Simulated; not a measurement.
## Molecular dynamics of F3H3Si2

Input:

```yaml
crystal:
  periodic: [false, false, false]
  atoms:
    - { symbol: Si, position_ang: [0.000316, 4.5e-05, 0.002671] }
    - { symbol: Si, position_ang: [0.000107, -3.0e-05, 2.338482] }
    - { symbol: H, position_ang: [-1.406376, -0.225008, 2.795689] }
    - { symbol: H, position_ang: [0.898055, -1.105508, 2.796102] }
    - { symbol: H, position_ang: [0.50839, 1.330446, 2.795984] }
    - { symbol: F, position_ang: [1.534393, 0.186563, -0.658201] }
    - { symbol: F, position_ang: [-0.928194, 1.235216, -0.658597] }
    - { symbol: F, position_ang: [-0.605093, -1.421724, -0.658429] }
basis:
  gaussian: { orbitals: "6-31G" }
hamiltonian:
  xc: r2scan
md:
  timestep: 1.0
  n_steps: 300
  ensemble: nve
  temperature: 300.0
  initial_velocities: maxwell_boltzmann
  seed: 669843
```

Launched with:

```bash
$ dft run input.yaml --threads 1 --pin off --max-ram 2048MiB --backend cpu --events-out ev --progress --plain --runs-dir out
```

It starts from a relaxed structure.

Output, in part (step lines, the closing report, with atoms numbered from 0):

```
md step     0: t =     0.00 fs  T =   300.0 K  F+E_penalty+E_count = -23949.52219847 eV  E_kin = 0.232668 eV  conserved = -23949.28953048 eV  (21 SCF iters)
md step     1: t =     1.00 fs  T =   293.4 K  F+E_penalty+E_count = -23949.51696722 eV  E_kin = 0.227571 eV  conserved = -23949.28939628 eV  (24 SCF iters)
md step     2: t =     2.00 fs  T =   276.0 K  F+E_penalty+E_count = -23949.50311844 eV  E_kin = 0.214080 eV  conserved = -23949.28903875 eV  (24 SCF iters)
md step     3: t =     3.00 fs  T =   254.6 K  F+E_penalty+E_count = -23949.48615396 eV  E_kin = 0.197465 eV  conserved = -23949.28868913 eV  (24 SCF iters)
md step     4: t =     4.00 fs  T =   235.7 K  F+E_penalty+E_count = -23949.47141169 eV  E_kin = 0.182832 eV  conserved = -23949.28857957 eV  (24 SCF iters)
md step     5: t =     5.00 fs  T =   221.6 K  F+E_penalty+E_count = -23949.46061627 eV  E_kin = 0.171876 eV  conserved = -23949.28873997 eV  (24 SCF iters)
md step     6: t =     6.00 fs  T =   209.4 K  F+E_penalty+E_count = -23949.45140559 eV  E_kin = 0.162420 eV  conserved = -23949.28898592 eV  (24 SCF iters)
md step     7: t =     7.00 fs  T =   194.6 K  F+E_penalty+E_count = -23949.44005107 eV  E_kin = 0.150954 eV  conserved = -23949.28909680 eV  (24 SCF iters)
[... lines left out ...]
md step   297: t =   297.00 fs  T =   117.9 K  F+E_penalty+E_count = -23949.38050963 eV  E_kin = 0.091470 eV  conserved = -23949.28903989 eV  (24 SCF iters)
md step   298: t =   298.00 fs  T =   118.1 K  F+E_penalty+E_count = -23949.38047573 eV  E_kin = 0.091590 eV  conserved = -23949.28888585 eV  (24 SCF iters)
md step   299: t =   299.00 fs  T =   117.2 K  F+E_penalty+E_count = -23949.37956285 eV  E_kin = 0.090928 eV  conserved = -23949.28863471 eV  (24 SCF iters)
md step   300: t =   300.00 fs  T =   120.1 K  F+E_penalty+E_count = -23949.38162985 eV  E_kin = 0.093173 eV  conserved = -23949.28845652 eV  (23 SCF iters)
Total energy: -23949.38164196 eV, -880.1235418682 hartree
Atom 0 at    -0.036200     0.021725    -0.007161 Å, force     0.712247     0.558511    -0.087380 eV/Å
Atom 1 at     0.066372    -0.021809     2.373450 Å, force    -1.304555     0.177702    -0.501338 eV/Å
Atom 2 at    -1.233479    -0.687490     2.835217 Å, force     0.471373     0.293557    -0.100100 eV/Å
Atom 3 at     1.219530    -0.826944     2.788591 Å, force     0.473043    -0.176251     0.094653 eV/Å
Atom 4 at     0.100644     1.420643     2.787583 Å, force     0.112997    -0.142828     0.109729 eV/Å
Atom 5 at     1.596897     0.142340    -0.549629 Å, force    -1.125796     0.085279     0.107159 eV/Å
Atom 6 at    -0.989933     1.228846    -0.761587 Å, force     0.687965    -0.460118     0.479615 eV/Å
Atom 7 at    -0.654431    -1.366012    -0.702422 Å, force    -0.027274    -0.335853    -0.102338 eV/Å
Dipole moment:     0.013899     0.019080     0.852065 e Å
```

The steps, from the saved trajectory:

```tsv
time (fs)	T (K)	potential energy less start (eV)	conserved less start (meV/atom)
0	300	0.000	0.00
10	134	0.130	0.14
20	154	0.114	0.09
30	142	0.123	0.05
40	177	0.097	0.10
50	94	0.161	0.10
60	150	0.117	0.04
70	142	0.124	0.13
80	127	0.135	0.07
90	119	0.141	0.05
100	97	0.159	0.14
110	185	0.090	0.06
120	184	0.090	0.06
130	181	0.093	0.12
140	151	0.116	0.07
150	215	0.066	0.05
160	92	0.163	0.14
170	122	0.139	0.05
180	161	0.109	0.09
190	193	0.084	0.10
200	107	0.150	0.06
210	146	0.120	0.09
220	152	0.115	0.11
230	121	0.139	0.04
240	141	0.125	0.11
250	194	0.083	0.10
260	205	0.074	0.04
270	139	0.126	0.12
280	142	0.123	0.08
290	140	0.125	0.05
300	120	0.141	0.13
```

All steps were run. The conserved energy stayed within 0.16 meV per atom of its start (net change 0.13 meV per atom), so the integration is sound. Over the second half the temperature averaged 0.49 of the 300 K drawn at the start: a run that starts near a minimum puts about half its kinetic energy into the potential. A run of 0.3 ps of so small a system gives no equilibrium averages. Limits of this set-up: no polarisation functions.

The same pairs are bonded in the first frame and the last. Pairs count as bonded within 1.25 times the sum of covalent radii (0.12 Å more for H–H).

Last frame:

```xyz
8
Properties=species:S:1:pos:R:3
Si -0.036 0.022 -0.007
Si 0.066 -0.022 2.373
H -1.234 -0.688 2.835
H 1.220 -0.827 2.789
H 0.101 1.421 2.788
F 1.597 0.142 -0.550
F -0.990 1.229 -0.762
F -0.654 -1.366 -0.702
```

Time of the run: 20 min on 1 thread of Arm Neoverse V1 (shared host), peak memory 0.12 GiB.
